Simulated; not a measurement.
Reactions of `[SiH3]B[SiH2]Cl`.

Computed with an electronic-structure code on PBE0-D4/def2-TZVP structures; ΔE is electronic, products minus reactants. CCSD(T)/CBS is the MP2 limit (def2-TZVPP, def2-QZVPP) plus CCSD(T) − MP2 in def2-TZVPP, frozen cores. This one scheme is used for every species. Functionals use def2-TZVPP. B3LYP here is the variant with VWN-RPA as its local correlation; programs differ in this. Elements past krypton have def2 core potentials. For I, In outer-core shells are correlated without core-valence functions, which leaves a few kJ/mol of doubt a bond. Each species was taken in one conformer, which may not be the lowest.

```
                                                                             reaction  MP2/CBS(def2) (kJ/mol)  B3LYP-D4 (kJ/mol)  CCSD(T)/CBS(def2) (kJ/mol)
    `[SiH3]B[SiH2]Cl` + `[CH3][In]([F])[Cl]` → `FB[SiH2]Cl` + `[CH3][In]([SiH3])[Cl]`                    -117               -118                        -113
                                    `[SiH3]B[SiH2]Cl` + H–F → `FB[SiH3]` + `[SiH3]Cl`                    -145               -152                        -142
                    `[SiH3]B[SiH2]Cl` + `[SiH3]OCI` → `Cl[SiH2]CI` + `[SiH3]BO[SiH3]`                    -250               -228                        -238
                  `[SiH3]B[SiH2]Cl` + `CNCS[SiH3]` → `[SiH3]BCS[SiH3]` + `CN[SiH2]Cl`                    -148               -134                        -137
                  `[SiH3]B[SiH2]Cl` + `O=CO[SiH3]` → `[SiH3]BO[SiH3]` + `O=C[SiH2]Cl`                    -102                -97                         -98
            `[SiH3]B[SiH2]Cl` + `CC(=N)[SiH3]` → `C/C([SiH3])=N\[SiH3]` + `B[SiH2]Cl`                     -43                -38                         -33
                                          `[SiH3]B[SiH2]Cl` + H₂ → `B[SiH2]Cl` + SiH₄                     -29                -30                         -29
              `[SiH3]B[SiH2]Cl` + `FC[SiH](F)Cl` → `F[SiH](Cl)C[SiH3]` + `FB[SiH2]Cl`                    -290               -266                        -273
`[SiH3]B[SiH2]Cl` + `C[O][Al]([CH3])[OH]` → `[CH3][Al]([OH])[O][SiH3]` + `CB[SiH2]Cl`                    -248               -228                        -233
                                        `[SiH3]B[SiH2]Cl` + NH₃ → `NB[SiH2]Cl` + SiH₄                    -167               -167                        -161
```

Largest T1 diagnostic: 0.016, for `O=CO[SiH3]`.

Wall-clock times of runs on species here (2 to 14 atoms): PBE0-D4/def2-TZVPP single point (27 runs), 0.05 to 6.5 s each on 2 to 4 threads; B3LYP-D4/def2-TZVPP single point (27 runs), 0.1 to 11 s each on 2 to 4 threads; CCSD(T)/def2-QZVPP single point (5 runs), 0.15 to 24 s each on 2 threads; PBE0-D4/def2-TZVP relaxation (27 runs), 0.15 s to 3.3 min each on 2 to 4 threads; PBE0-D4/def2-TZVP vibrational analysis (20 runs), 0.15 s to 5.2 min each on 2 to 4 threads; CCSD(T)/def2-TZVPP single point (27 runs), 0.1 s to 17 min each on 2 to 4 threads. They ran on various AMD EPYC, Arm Neoverse and Intel Xeon processors (where recorded). Some hosts were shared, so the times are rough. The program was a development build.
